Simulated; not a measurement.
Reaction (formal exchange of groups at a Ge–O bond): `CC[O][GeH3]` + `NC[SiH3]` → `N[CH]([SiH3])[GeH3]` + `CCO`

Calculated with an electronic-structure code (gas phase, PBE0-D4/def2-TZVP geometries, no zero-point term in ΔE). CCSD(T)/CBS adds triple-zeta CCSD(T) − MP2 to the extrapolated MP2 energy (def2 sets, frozen cores). DFT in def2-TZVPP. For Ge outer-core shells are correlated without core-valence functions, which leaves a few kJ/mol of doubt a bond. Scalar relativity is left out up to krypton. Each species was taken in one conformer, which may not be the lowest.

| level | ΔE (kJ/mol) |
| --- | --- |
| PBE0 | 36.0 |
| SCS-MP2/def2-QZVPP | 42.2 |

Task: What does CCSD(T)/CBS give? (Estimate.)

Result: The calculation gave: +34.2 kJ/mol. The listed levels differ from it by 1.8, 8.0 kJ/mol.

Largest T1 diagnostic among the species: 0.011.

In def2-TZVPP, CCSD(T) changes the Hartree–Fock value by −22.4 kJ/mol (the triples alone add −2.1 kJ/mol) and MP2 changes it by −23.2 kJ/mol. The D4 term adds −5.8 kJ/mol with B3LYP and −3.1 kJ/mol with PBE0; it sums over pairs of atoms, weighted by their polarisabilities, and B3LYP, whose exchange is more repulsive, gets the larger term.

B3LYP here is the variant with VWN-RPA as its local correlation; programs differ in this.

CCSD(T)/CBS has its own doubt, a few kJ/mol and more with outer-core shells, so smaller differences from it don't rank the levels.

Wall-clock times of runs on species here (9 to 13 atoms): PBE0-D4/def2-TZVPP single point (4 runs), 1.9 to 3.9 s each; PBE0-D4/def2-TZVP relaxation (4 runs), 14 to 29 s each; PBE0-D4/def2-TZVP vibrational analysis (3 runs), 63 s to 2.9 min each; CCSD(T)/def2-TZVPP single point (4 runs), 30 s to 4.1 min each. They ran on 2 to 4 threads of various Arm Neoverse and Intel Xeon processors (where recorded). Some hosts were shared, and the program was a development build.
